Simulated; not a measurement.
The numbers below are computed, except where a source is named.
Problem. These are the eigenvalues of the occupied orbitals of an atom or ion with whole-number occupations (hartree). Level of theory: Dirac Kohn-Sham, PBE, spin-unpolarised, spherical densities, point nucleus (a radial shooting solver on a logarithmic mesh with Libxc functionals).

1s1/2: -4256.954
2s1/2: -795.0521
2p1/2: -766.4184
2p3/2: -625.6742
3s1/2: -200.7417
3p1/2: -187.7775
3p3/2: -155.3467
3d3/2: -134.9138
3d5/2: -128.3386
4s1/2: -51.20897
4p1/2: -45.37726
4p3/2: -36.92309
4d3/2: -27.66398
4d5/2: -26.11025
4f5/2: -13.94531
4f7/2: -13.54061
5s1/2: -11.43504
5p1/2: -9.17639
5p3/2: -7.17909
5d3/2: -3.88308
5d5/2: -3.58722
6s1/2: -1.83887
6p1/2: -1.18624
6p3/2: -0.85661
5f5/2: -0.22172
7s1/2: -0.20057
5f7/2: -0.19069
7p1/2: -0.09183
7p3/2: -0.06512

Which element is it, and in what charge state? The configuration may be excited. Open shells, if any, are shared by 2j + 1.

Solution. Z = 92, uranium, charge 0: U in [Rn] 5f3 7s2 7p1. The list shows which subshells hold electrons but not how many an open one holds; the 1s level, -4257 hartree, gives Z - s = 92.3 by -(Z - s)^2/2, which with screening and relativity narrows Z to a few neighbours, and the depths of the outer levels then fix element, charge and occupations together.

Cost: the calculation behind this took 0.15 s of wall time on one thread (processor not recorded).
